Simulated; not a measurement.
Reactions of C$_{2}$H$_{5}$ClOSi, SMILES `C[Si]1(Cl)CO1`.

Calculated with an electronic-structure code (gas phase, PBE0-D4/def2-TZVP geometries, no zero-point term in ΔE). CBS: MP2 limit from def2 TZ/QZ plus the TZ coupled-cluster correction, frozen cores. This one scheme is used for every species. DFT in def2-TZVPP. B3LYP here is the variant with VWN-RPA as its local correlation; programs differ in this. Triplets are unrestricted, without spin–orbit coupling. def2 core potentials past Kr. For Sc, Se, Sn outer-core shells are correlated without core-valence functions, which leaves a few kJ/mol of doubt a bond. Scalar relativity is left out up to krypton. Each species was taken in one conformer, which may not be the lowest.

```tsv
reaction	PBE0-D4 (kcal/mol)	B3LYP-D4 (kcal/mol)	CCSD(T)/CBS(def2) (kcal/mol)
`C[Si]1(Cl)CO1` + `C[O][Sc]([Cl])[Cl]` → `CO[Si]1(Cl)CO1` + `[CH3][Sc]([Cl])[Cl]`	28.8	28.3	27.6
`C[Si]1(Cl)CO1` + H₂O → `O[Si]1(Cl)CO1` + CH₄	-21.5	-23.8	-22.7
`C[Si]1(Cl)CO1` + H₂S → `C[Si]1(S)CO1` + HCl	8.0	8.9	8.5
`C[Si]1(Cl)CO1` + H–F → `F[Si]1(Cl)CO1` + CH₄	-28.2	-31.2	-29.7
`C[Si]1(Cl)CO1` → `O/C=C/[SiH2]Cl`	16.0	13.5	15.5
`C[Si]1(Cl)CO1` + H₂ → `Cl[SiH]1CO1` + CH₄	-2.5	-3.1	-2.6
`C[Si]1(Cl)CO1` + `[NH2][AlH2]` → `[AlH2][NH][Si]1(Cl)CO1` + CH₄	-16.0	-17.4	-17.5
`C[Si]1(Cl)CO1` + `Cl[CH2][SnH3]` → `[CH3][SnH2][CH2]Cl` + `Cl[SiH]1CO1`	7.7	7.1	5.3
`C[Si]1(Cl)CO1` + H₂Se → `C[Si]1([SeH])CO1` + HCl	7.6	8.5	7.6
`C[Si]1(Cl)CO1` → `Cl[SiH]1CO1` + `[CH2]` (triplet)	117.5	116.0	117.7
```

Largest T1 diagnostic: 0.015, for `C[O][Sc]([Cl])[Cl]`.

Wall-clock times of runs on species here (2 to 11 atoms): PBE0-D4/def2-TZVPP single point (22 runs), 0.05 to 16 s each; B3LYP-D4/def2-TZVPP single point (22 runs), 0.1 to 23 s each; PBE0-D4/def2-TZVP relaxation (22 runs), 0.15 s to 2.5 min each; CCSD(T)/def2-TZVPP single point (22 runs), 0.1 s to 7 min each. They ran on 2 to 4 threads of various AMD EPYC, Arm Neoverse and Intel Xeon processors (where recorded). Some hosts were shared, so the times are rough. The program was a development build.
